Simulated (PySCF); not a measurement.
Compound: C₉H₈.
SMILES with atom numbers: `[CH:1]#[C:2][C@:3]12[CH:4]=[CH:5][C@:6]3([CH3:7])[C@H:8]1[C@H:9]23`

Cartesian coordinates in Å at the GFN2-xTB level; atoms count from 1:
```xyz
17
C9H8 angstrom
C      3.6200   -0.1170   -0.4491
C      2.4643   -0.1040   -0.1315
C      1.0982   -0.0926    0.2649
C      0.6768   -0.3628    1.6752
C     -0.6485   -0.2699    1.6737
C     -1.0417    0.0560    0.2693
C     -2.4779    0.2406   -0.1282
C     -0.0161   -0.5625   -0.6671
C      0.0832    0.8578   -0.3652
H      4.6303   -0.1277   -0.7297
H      1.3596   -0.5796    2.4723
H     -1.3443   -0.3920    2.4802
H     -2.5523    0.4702   -1.1890
H     -2.9255    1.0573    0.4360
H     -3.0468   -0.6661    0.0720
H     -0.0449   -1.1520   -1.5595
H      0.1586    1.7562   -0.9411
```

NICS = −σ at a ghost point: NICS(0) at the centroid of the ring atoms, NICS(1) 1 Å to either side along the normal of their mean plane, zz for the tensor component along that normal. Level: GIAO PBE0/pcSseg-1 (PySCF, non-relativistic, gas phase) on the GFN2-xTB geometry, one conformer.

Ring bond lengths (Å), with Mayer bond orders in brackets: C3–C4 1.496 (1.01), C4–C5 1.329 (1.81), C5–C6 1.494 (0.96), C6–C8 1.520 (0.88), C8–C3 1.527 (0.86); C3–C8 1.527 (0.86), C8–C9 1.455 (0.80), C9–C3 1.527 (0.86); C6–C8 1.520 (0.88), C8–C9 1.455 (0.80), C9–C6 1.520 (0.88).

Problem. What do the NICS probes read (ppm)?

Solution. 
| ring | type | NICS(0) | NICS(1), two faces | NICS(1)zz, two faces | rms pucker (Å) | centre to ring atoms, mean (Å) |
| --- | --- | --- | --- | --- | --- | --- |
| C3–C4–C5–C6–C8 | 5-membered carbocycle; formal bonds 1 double, 4 single | -9.1 | -11.4 / -2.9 | 1.2 / -1.1 | 0.21 | 1.22 |
| C3–C8–C9 | 3-membered carbocycle; formal bonds all single | -41.0 | -7.1 / -15.9 | -21.2 / -26.2 | 0.00 | 0.87 |
| C6–C8–C9 | 3-membered carbocycle; formal bonds all single | -41.0 | -15.8 / -6.8 | -25.2 / -20.8 | 0.00 | 0.87 |

Problem. What do they say, and how far can they be read as aromaticity?

Solution. 
- C3–C4–C5–C6–C8: mean NICS(1)zz 0.0 ppm, near zero. C3, C6, C8 have four or more neighbours; no verdict on aromaticity is drawn.
- C3–C8–C9: mean NICS(1)zz -23.7 ppm, shielded. C3, C8, C9 have four or more neighbours; no verdict on aromaticity is drawn. The two faces differ by 5.0 ppm, so no symmetry operation interchanges them. NICS(0) lies 30 ppm below the mean NICS(1).
- C6–C8–C9: mean NICS(1)zz -23.0 ppm, shielded. C6, C8, C9 have four or more neighbours; no verdict on aromaticity is drawn. The two faces differ by 4.4 ppm, so no symmetry operation interchanges them. NICS(0) lies 30 ppm below the mean NICS(1).

Problem. What field does 7.05 T along the ring normal induce along that normal at the first NICS(1) probe listed for ring C6–C8–C9, 1 Å off the ring?

Solution. NICSzz × B0 = -25.2 ppm × 7.05 T = -178 μT, against the applied field.

Problem. Give the inner angles of the rings and the Hirshfeld charges of the ring atoms.

Solution. 
- C3–C4–C5–C6–C8: C3 108.3° (+0.017 e), C4 105.5° (-0.061 e), C5 106.2° (-0.066 e), C6 108.2° (+0.019 e), C8 89.5° (-0.045 e); sum 517.7° against 540° for a flat convex ring.
- C3–C8–C9: C3 56.9° (+0.017 e), C8 61.5° (-0.045 e), C9 61.5° (-0.045 e); sum 180.0° against 180° for a flat convex ring.
- C6–C8–C9: C6 57.2° (+0.019 e), C8 61.4° (-0.045 e), C9 61.4° (-0.045 e); sum 180.0° against 180° for a flat convex ring.

On one thread of an Arm Neoverse V1, no GPU, shared host, this took 30 s of wall time. This is the whole shielding run at PBE0/pcSseg-1, SCF included.
